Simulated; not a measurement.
Coupled-cluster diagnostics for GaEt2H (C4H11Ga).

Geometry of the singlet (PBE-D4/def2-SVP):

| atom | x (Å) | y (Å) | z (Å) |
| --- | --- | --- | --- |
| Ga1 | -0.2564 | 0.0539 | 0.3316 |
| C2 | 0.3063 | 1.6455 | -0.7294 |
| C3 | -0.5557 | 2.9039 | -0.5677 |
| H4 | 0.3853 | 1.3421 | -1.7970 |
| H5 | 1.3579 | 1.8491 | -0.4176 |
| H6 | -0.1524 | 3.7699 | -1.1368 |
| H7 | -1.5947 | 2.7408 | -0.9231 |
| H8 | -0.6312 | 3.2180 | 0.4945 |
| C9 | 0.3887 | -1.7782 | -0.1190 |
| C10 | 0.2147 | -2.8427 | 0.9714 |
| H11 | 1.4498 | -1.7014 | -0.4454 |
| H12 | -0.1672 | -2.0678 | -1.0417 |
| H13 | 0.5402 | -3.8513 | 0.6349 |
| H14 | 0.8029 | -2.6013 | 1.8814 |
| H15 | -0.8437 | -2.9324 | 1.2945 |
| H16 | -1.2446 | 0.2519 | 1.5694 |

Correlated methods freeze 13 core orbitals; core or outer-core shells of Ga are correlated, in sets that lack core-valence functions.

Estimate the CCSD(T) correlation energy, the shares of MP2 and (T), T1 and the reference's ⟨S²⟩ for: charge 0, singlet, own geometry in def2-SVP; charge 1, doublet, vertical in def2-SVP; and the rough time on 2 threads of AMD EPYC 7R13 on a shared host and a share (18 GiB) of an NVIDIA H100 80GB HBM3.


```tsv
state	basis	correlation (eV)	MP2 share (%)	(T) share (%)	T1	⟨S²⟩ (pure)	wall time
charge 0, singlet, own geometry	def2-SVP	-24.098	90.6	3.0	0.009	0.00 (0.00)	2.5 s
charge 1, doublet, vertical	def2-SVP	-23.554	89.7	3.2	0.016	0.83 (0.75)	8 s
```
Customary marks for T1 are 0.02 (closed shells), 0.045 (open shells) and about 0.05 (3d metals). T1 stays under 0.02 throughout.
